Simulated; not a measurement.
Consider the cleavage of the B–Si bond: `B[Si](C)(N)O` + `O[Si](O)(O)O` → `BO[Si](O)(O)O` + `C[SiH](N)O`.

Calculated with an electronic-structure code (gas phase, PBE0-D4/def2-TZVP geometries, no zero-point term in ΔE). CCSD(T)/CBS is the MP2 limit (def2-TZVPP, def2-QZVPP) plus CCSD(T) − MP2 in def2-TZVPP, frozen cores. This one scheme is used for every species. Functionals use def2-TZVPP. One conformer a species, not always the lowest.

`B[Si](C)(N)O`:

```xyz
13

B    -0.867   -0.684   -1.719
Si   -0.158    0.240   -0.089
C     1.603   -0.132    0.414
N    -1.133   -0.344    1.201
O    -0.312    1.858   -0.427
H    -2.010   -0.525   -2.045
H    -0.230   -1.459   -2.374
H     1.755   -1.205    0.552
H     2.304    0.212   -0.350
H     1.866    0.366    1.353
H    -0.778   -0.512    2.128
H    -2.137   -0.296    1.182
H     0.098    2.481    0.175
```

`O[Si](O)(O)O`:

Z-matrix (Å, degrees):
```
Si
O 1 1.631
O 1 1.631 2 106.4
O 1 1.631 2 106.4 3 -124.1
O 1 1.631 2 115.9 3 118.0
H 2 0.958 1 116.6 3 -36.8
H 3 0.958 1 116.6 2 160.8
H 4 0.958 1 116.6 2 36.8
H 5 0.958 1 116.6 2 81.2
```

`BO[Si](O)(O)O`:

Z-matrix (Å, degrees):
```
Si
O 1 1.644
O 1 1.621 2 109.2
O 1 1.624 2 113.4 3 -115.6
O 1 1.632 2 103.5 3 121.9
B 2 1.346 1 132.2 3 149.9
H 3 0.958 1 117.3 2 38.8
H 4 0.958 1 117.4 2 -70.2
H 5 0.958 1 117.1 2 -171.5
H 6 1.205 2 120.3 1 -1.6
H 6 1.198 2 118.4 1 178.5
```

`C[SiH](N)O`:

```xyz
11

C     0.598   -1.262   -0.425
Si    0.202    0.542   -0.188
N    -0.593    0.679    1.327
O    -0.755    1.163   -1.379
H     1.038   -1.425   -1.412
H     1.317   -1.611    0.322
H    -0.300   -1.881   -0.349
H     1.432    1.366   -0.310
H    -0.781    1.575    1.745
H    -0.484   -0.036    2.027
H    -1.674    0.891   -1.357
```

```csv
level,ΔE (kJ/mol),difference from CCSD(T)/CBS
BLYP-D4,-160.5,-1.4
BHLYP-D4,-167.6,-8.5
r2SCANh,-161.2,-2.1
LC-ωPBE,-155.3,3.8
HF/def2-SVP,-180.8,-21.7
HF/def2-TZVPP,-173.0,-13.9
SCS-MP2/def2-TZVPP,-166.4,-7.3
CCSD/def2-TZVPP,-160.7,-1.6
CCSD(T)/def2-TZVPP,-160.5,-1.4
MP2/def2-QZVPP,-165.2,-6.1
CCSD(T)/CBS,-159.1,0
```

Largest T1 diagnostic among the species: 0.012.

Leaving LDA and LC-ωPBE aside and taking each functional with its dispersion term where it has one, the values, not all of them listed here, spread over 19.9 kJ/mol, from BHLYP-D4 to revPBE-D4. LDA lies −7.1 kJ/mol from PBE without D4. From PBE to PBE0 (25 % exact exchange), in def2-TZVPP and without D4, ΔE moves by −3.4 kJ/mol. In def2-TZVPP, CCSD(T) changes the Hartree–Fock value by +12.5 kJ/mol (the triples alone add +0.2 kJ/mol) and MP2 changes it by +7.6 kJ/mol.

CCSD(T)/CBS has its own doubt, a few kJ/mol and more with outer-core shells, so smaller differences from it don't rank the levels.

Wall times of runs on species here (9 to 13 atoms): BLYP-D4/def2-TZVPP single point (4 runs), 2.4 to 3.3 s each; PBE-D4/def2-TZVPP single point (4 runs), 2.8 to 4.8 s each; LC-wPBE/def2-TZVPP single point (3 runs), 2.7 to 4.5 s each; MP2/def2-QZVPP single point (3 runs), 25 to 38 s each; PBE0-D4/def2-TZVP relaxation (4 runs), 35 s to 2.7 min each; PBE0-D4/def2-TZVP vibrational analysis (4 runs), 2.5 to 4.1 min each. They ran on 2 to 4 threads of Arm Neoverse V1 or virtual AMD Turin (where recorded). Some hosts were shared, and the program was a development build.
